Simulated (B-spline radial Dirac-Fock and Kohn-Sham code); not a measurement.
Compton profile of Es⁸²⁺

System: einsteinium as Es⁸²⁺ in the configuration [Ne] 3s2 3p5.

These are calculated numbers from a B-spline atomic structure program; the model is the impulse approximation on Dirac-Fock orbitals of the configuration average with a finite nucleus. pz is in atomic units of momentum; subshell profiles are per electron, for a selection of subshells; open shells are spread over both j values by their weights.

```
 pz   J total   J 2p3/2   J 3p1/2   J 3p3/2
5.8    0.3444    0.0137    0.0272    0.0300
8.4    0.3046    0.0137    0.0252    0.0268
 12    0.2410    0.0133    0.0201    0.0194
 18    0.1540    0.0122   0.00962   0.00740
 25    0.1014   0.00985   0.00284   0.00217
 37   0.05851   0.00553   0.00118   0.00165
 53   0.02809   0.00206  0.000935  0.000860
 77   0.01113  0.000444  0.000347  0.000192
110  0.004311  7.01e-05  8.65e-05  2.88e-05
```

Task: What is the peak value J(0), and which subshell contributes most to it?

Result: J(0) = 0.3843. The 3p3/2 subshell gives the largest part, 27 %.

Mean momentum ⟨p⟩ by subshell (a.u.): 1s1/2 129, 2s1/2 46.4, 2p1/2 59.5, 2p3/2 45.6, 3s1/2 24.4, 3p1/2 28.7, 3p3/2 24.7.
